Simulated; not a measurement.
Reactions of CH5GeNO2 (`N=[C](O)[GeH2][OH]`).

Isolated molecules relaxed with PBE0-D4/def2-TZVP; ΔE leaves out vibrations. CBS: MP2 limit from def2 TZ/QZ plus the TZ coupled-cluster correction, frozen cores. This one scheme is used for every species. For Ge outer-core shells are correlated without core-valence functions, which leaves a few kJ/mol of doubt a bond. Scalar relativity is left out up to krypton. Each species was taken in one conformer, which may not be the lowest.

Order these by ΔE at CCSD(T)/CBS, lowest first. (Estimate.)
A. `N=[C](O)[GeH2][OH]` + CH₃OH → `COC(=N)O` + `[OH][GeH3]`
B. `N=[C](O)[GeH2][OH]` + CH₄ → `C[C](=N)[GeH2][OH]` + H₂O
C. `N=[C](O)[GeH2][OH]` + `O[SiH](O)O` → `[OH][GeH2][O][SiH](O)O` + `N=CO`
D. `N=[C](O)[GeH2][OH]` → `N=CO` + `[OH][GeH]`

C (-0.89 eV), A (-0.01 eV), B (+0.08 eV), D (+0.83 eV).

Largest T1 diagnostic: 0.016, for `[OH][GeH]`.

Wall times of runs on species here: PBE0-D4/def2-TZVP vibrational analysis (8 runs), 0.8 to 90 s each. They ran on 2 to 4 threads of various AMD EPYC, Arm Neoverse and Intel Xeon processors (where recorded). Some shared hosts; development build.
